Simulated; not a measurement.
System: HCl2 (charge -1, singlet). It need not be the lowest isomer of its formula. 
Coordinates optimised at B3LYP-D3(BJ)/def2-TZVP:
```
Cl
H 1 1.5741
Cl 2 1.5741 1 180.00
```
Charge -1, spin multiplicity 1.

Basis-set convergence of Hartree-Fock and CCSD(T) correlation energies (hartree) with the program. Cores are frozen in the correlated levels unless marked. Spin-orbit coupling is left out. No relativistic terms.

```json
[
 {"basis": "aug-cc-pV(D+d)Z", "functions": "73", "E(HF)": "-919.68274", "E(corr, CCSD(T))": "-0.37651", "rough core time": "under 20 s"},
 {"basis": "aug-cc-pV(T+d)Z", "functions": "133", "E(HF)": "-919.70518", "E(corr, CCSD(T))": "-0.48388", "rough core time": "under 20 s"},
 {"basis": "aug-cc-pV(Q+d)Z", "functions": "224", "E(HF)": "-919.71121", "E(corr, CCSD(T))": "-0.52013", "rough core time": "22 s"}
]
```

Extrapolating the two largest sets (X = 3 and 4) as X^-3: E(corr) = (64·(-0.52013) - 27·(-0.48388))/37 = -0.5466 Eh, an estimate of the basis-set limit. The largest set recovers 95.2 % of it, the smallest 68.9 %.
